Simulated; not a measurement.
Results of a calculation; reference values are marked as such.
Task: Ionisation of the protactinium ion Pa51+, [Kr] 4d4, to Pa52+, [Kr] 4d3, under several functionals. Scalar-relativistic Kohn-Sham, spin-polarised, spherical densities, point nucleus; open shells are filled with parallel spins first (spin-orbit coupling, left out, can overturn this in heavy ions); a radial shooting solver on a logarithmic mesh with Libxc functionals. Known Delta-SCF values: exchange-only LDA 2943.0 eV; OLYP 2950.5 eV; Wu-Cohen GGA 2946.1 eV. What does LDA (Slater exchange, VWN5 correlation) give, and what is its highest occupied eigenvalue?

Result: 2945.7 eV by Delta-SCF; the 4d eigenvalue is -2911.3 eV. NIST: 2968 eV (theoretical).

Run times: 10 timed runs behind this took 0.24 to 0.28 s of wall time each (median 0.26 s), on one thread (processor not recorded).
